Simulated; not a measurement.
All-electron atom: Ne I in [Ne].

All-electron calculation, non-relativistic Kohn-Sham, r2SCAN, spin-polarised, spherical densities, point nucleus; meta-GGA in the generalised Kohn-Sham scheme. Program: a radial shooting solver on a logarithmic mesh with Libxc functionals.

Energy parts (eV):
| part | energy |
|---|---|
| total | -3508.496 |
| kinetic | 3500.462 |
| electron-nucleus | -8465.914 |
| Hartree | 1796.215 |
| exchange-correlation | -339.259 |

Orbitals (lengths in bohr, moments of r in powers of bohr):
orbital  occ.  eigenvalue (eV)     <r^4>
1s          2        -836.6597  0.002975
2s          2         -38.2574     1.955
2p          6         -13.9817     4.401

The highest occupied level is 2p at -13.982 eV. The density falls to 0.001 e/bohr^3 at r = 2.94 bohr. The electron density at the nucleus is 620.8 e/bohr^3. Summed over all electrons, <r^2> = 9.632 bohr^2, which gives a Langevin (diamagnetic) susceptibility term of -7.63 x 10^-6 cm^3/mol. Virial ratio -V/T = 2.00230. For comparison, the ionisation energy in NIST's Atomic Spectra Database is 21.565 eV (measured). In exact Kohn-Sham theory the highest level is minus the ionisation energy, but local and semilocal functionals leave it too shallow, through self-interaction and a potential that decays too fast; potentials with the right tail come closer.

The calculation behind this took 0.13 s on one thread (processor not recorded).
